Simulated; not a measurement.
Spin states of [AuCl]+, started from a rough parent molecule geometry. Each multiplicity (2, 4) was relaxed separately, from its own PBE0/def2-TZVP with def2 ECPs geometry; that of the doublet:

```xyz
2

Au    -0.6609    -0.5995    -0.6548
Cl     0.6609     0.5995     0.6548
```

Charge 1. Energies are electronic, without zero-point terms. Only these multiplicities were tried. The multiplicity alone is fixed; the spatial state is the one that the search reached.

Results with frozen-core CCSD(T)/def2-TZVP with def2 ECPs (unrestricted):

```
state    ΔE (kcal/mol)  <S²> of the reference  point group     bonding                  Hessian
-------  -------------  ---------------------  -----------  ----------  -----------------------
doublet            0.0                   0.76          C∞v  same bonds                  minimum
quartet           61.1                   3.77          C∞v  same bonds  not tested (no Hessian)
```

- doublet: Distances (Å): Au1–Cl2 2.233.
- quartet: Distances (Å): Au1–Cl2 2.485.

Frozen orbitals beyond the core potentials: 5. Spin–orbit coupling is left out, which matters for heavy atoms.
